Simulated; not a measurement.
Gas-phase electronic energies from the program, PBE0-D4/def2-TZVP geometries. CCSD(T)/CBS adds triple-zeta CCSD(T) − MP2 to the extrapolated MP2 energy (def2 sets, frozen cores). Functionals use def2-TZVPP. B3LYP here is the variant with VWN-RPA as its local correlation; programs differ in this. For Se, Ti outer-core shells are correlated without core-valence functions, which leaves a few kJ/mol of doubt a bond. Scalar relativity is left out up to krypton. Each species was taken in one conformer, which may not be the lowest.

`C[Se][Ti]([OH])([F])[F]` + `O=C/C=C\O` → `[OH][Ti-]1([F])([F])[O]C=CC=[O+]1` + `C[SeH]`  (ligand exchange at a Ti–Se bond)

```
             level  ΔE (kJ/mol)  difference from CCSD(T)/CBS
            PBE-D4        -43.0                         23.2
         r2SCAN-D4        -60.8                          5.4
           PBE0-D4        -53.8                         12.4
          B3LYP-D4        -62.4                          3.8
           ωB97X-V        -70.0                         -3.8
           ωB97M-V        -67.2                         -1.0
            B2PLYP        -55.8                         10.4
               PBE        -39.8                         26.4
            r2SCAN        -59.5                          6.7
              PBE0        -51.0                         15.2
             B3LYP        -57.7                          8.5
     HF/def2-TZVPP       -104.5                        -38.3
    MP2/def2-TZVPP        -49.4                         16.8
SCS-MP2/def2-TZVPP        -58.8                          7.4
   CCSD/def2-TZVPP        -76.4                        -10.2
CCSD(T)/def2-TZVPP        -67.3                         -1.1
     HF/def2-QZVPP       -104.9                        -38.7
    MP2/def2-QZVPP        -48.8                         17.4
SCS-MP2/def2-QZVPP        -58.4                          7.8
      HF/CBS(def2)       -104.9                        -38.7
     MP2/CBS(def2)        -48.2                         18.0
    CCSD/CBS(def2)        -75.3                         -9.1
       CCSD(T)/CBS        -66.2                            0
```

Largest T1 diagnostic among the species: 0.023, so the coupled-cluster value is less sure than usual.

From PBE to PBE0 (25 % exact exchange), in def2-TZVPP and without D4, ΔE moves by −11.3 kJ/mol. In def2-TZVPP, CCSD(T) changes the Hartree–Fock value by +37.2 kJ/mol (the triples alone add +9.1 kJ/mol) and MP2 changes it by +55.1 kJ/mol.

CCSD(T)/CBS has its own doubt, a few kJ/mol and more with outer-core shells, so smaller differences from it don't rank the levels.

Wall-clock times of runs on species here (6 to 13 atoms): PBE-D4/def2-TZVPP single point (4 runs), 1.6 to 5.5 s each on 2 to 4 threads, plus one NVIDIA H100 GPU for 2 of the runs; B3LYP-D4/def2-TZVPP single point (4 runs), 2 to 6 s each on 2 to 4 threads, plus one NVIDIA H100 GPU for 2 of the runs; wB97M-V/def2-TZVPP single point (4 runs), 6.5 to 11 s each on 2 to 4 threads, plus one NVIDIA H100 GPU for 2 of the runs; PBE0-D4/def2-TZVP vibrational analysis (3 runs), 43 s to 1.7 min each on 2 to 4 threads, plus one NVIDIA H100 GPU for one of the runs. The processor was AMD EPYC 7R13 (where recorded). Some hosts and some GPUs were shared with other jobs. The program was a development build.
